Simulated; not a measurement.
An input meant for (Et2Ga-mu-NMe2)2 (C₁₂H₃₂Ga₂N₂) (charge 0, triplet).

```yaml
crystal:
  periodic: [false, false, false]
  atoms:
    - {symbol: Ga, position_ang: [-0.912745, -0.671814, -0.888025]}
    - {symbol: C, position_ang: [-0.538039, -1.643887, -2.581044]}
    - {symbol: C, position_ang: [-1.299940, -1.074370, -3.783452]}
    - {symbol: C, position_ang: [-2.780834, -0.285016, -0.331282]}
    - {symbol: C, position_ang: [-3.700701, -1.510170, -0.390970]}
    - {symbol: N, position_ang: [0.168762, -1.456488, 0.650869]}
    - {symbol: C, position_ang: [1.163661, -2.438246, 0.210039]}
    - {symbol: C, position_ang: [-0.635571, -2.020482, 1.737162]}
    - {symbol: Ga, position_ang: [0.975653, 0.372384, 1.067961]}
    - {symbol: C, position_ang: [2.961782, 0.284598, 0.991478]}
    - {symbol: C, position_ang: [3.672047, 1.634269, 1.149124]}
    - {symbol: C, position_ang: [-0.053686, 1.168042, 2.573078]}
    - {symbol: C, position_ang: [0.365694, 2.583301, 2.986587]}
    - {symbol: N, position_ang: [0.211612, 1.023368, -0.714253]}
    - {symbol: C, position_ang: [-0.576506, 2.255267, -0.631196]}
    - {symbol: C, position_ang: [1.217274, 1.148996, -1.772206]}
    - {symbol: H, position_ang: [0.546289, -1.662373, -2.791974]}
    - {symbol: H, position_ang: [-0.822593, -2.702230, -2.427435]}
    - {symbol: H, position_ang: [-1.124346, -1.649169, -4.710554]}
    - {symbol: H, position_ang: [-2.389531, -1.068906, -3.609532]}
    - {symbol: H, position_ang: [-1.010248, -0.030621, -3.995801]}
    - {symbol: H, position_ang: [-3.168039, 0.502857, -1.004841]}
    - {symbol: H, position_ang: [-2.802951, 0.161554, 0.679827]}
    - {symbol: H, position_ang: [-3.706672, -1.964785, -1.396433]}
    - {symbol: H, position_ang: [-3.378821, -2.298949, 0.310159]}
    - {symbol: H, position_ang: [-4.749175, -1.268408, -0.140568]}
    - {symbol: H, position_ang: [1.850425, -2.716044, 1.032433]}
    - {symbol: H, position_ang: [1.771817, -2.032181, -0.611859]}
    - {symbol: H, position_ang: [0.681565, -3.365404, -0.154482]}
    - {symbol: H, position_ang: [-0.011696, -2.264171, 2.618947]}
    - {symbol: H, position_ang: [-1.408803, -1.306599, 2.055612]}
    - {symbol: H, position_ang: [-1.139571, -2.954063, 1.421335]}
    - {symbol: H, position_ang: [3.296506, -0.406004, 1.788557]}
    - {symbol: H, position_ang: [3.273713, -0.194544, 0.045843]}
    - {symbol: H, position_ang: [3.442218, 2.105700, 2.118608]}
    - {symbol: H, position_ang: [4.771443, 1.542672, 1.088862]}
    - {symbol: H, position_ang: [3.369341, 2.354144, 0.369171]}
    - {symbol: H, position_ang: [0.051769, 0.484903, 3.437014]}
    - {symbol: H, position_ang: [-1.131122, 1.150671, 2.323703]}
    - {symbol: H, position_ang: [0.267698, 3.303133, 2.156197]}
    - {symbol: H, position_ang: [-0.239911, 2.975822, 3.823076]}
    - {symbol: H, position_ang: [1.418765, 2.615851, 3.311138]}
    - {symbol: H, position_ang: [0.066913, 3.132153, -0.424916]}
    - {symbol: H, position_ang: [-1.322322, 2.182651, 0.173505]}
    - {symbol: H, position_ang: [-1.115400, 2.455763, -1.577501]}
    - {symbol: H, position_ang: [0.746968, 1.324655, -2.758659]}
    - {symbol: H, position_ang: [1.818910, 0.231460, -1.847431]}
    - {symbol: H, position_ang: [1.908381, 1.990699, -1.575881]}
basis:
  gaussian: {orbitals: aug-cc-pVDZ, fitting: {mean_field: def2-universal-jkfit}}
magnetization: {spin_polarized: true, initial_magnetization: 2}
hamiltonian: {xc: {name: TPSS}, dispersion: d3bj}
```

```sh
$ dft run in.yaml --threads 2 --pin off --events-out ev --progress --plain --max-ram 32768MiB --backend cuda --devices 0, --max-vram 18GiB
```

Question: Predict how the program answers.

Answer: The program refused the input. The method's name isn't one that the program takes here.
```
Error: YAML parse error: error: line 55 column 19: hamiltonian.xc: no functional is named "TPSS"; the names, which are not case-sensitive, are SVWN5, SPW92, PBE, PBE0, PBEsol, revPBE, revPBE0, RPBE, rPW86-PBE, HSE06, wPBEh, LC-wPBE, HISS, HF, BLYP, B3LYP, B3LYP5, BHLYP, CAM-B3LYP, r2SCAN, r2SCANh, r2SCAN0, r2SCAN50, B97, wB97, wB97X, wB97X-V, B97M-V, wB97M-V, B2PLYP, B2GP-PLYP, PBE0-DH, PBE-QIDH
53 |   gaussian: {orbitals: aug-cc-pVDZ, fitting: {mean_field: def2-universal-jkfit}}
54 | magnetization: {spin_polarized: true, initial_magnetization: 2}
55 | hamiltonian: {xc: {name: TPSS}, dispersion: d3bj}
```

Cost: the run behind this (48 atoms in its input) lasted 0.05 s of wall time on one NVIDIA H100 GPU, with 2 threads of AMD EPYC 7R13. The host and GPU were shared with other jobs. The program was a development build.
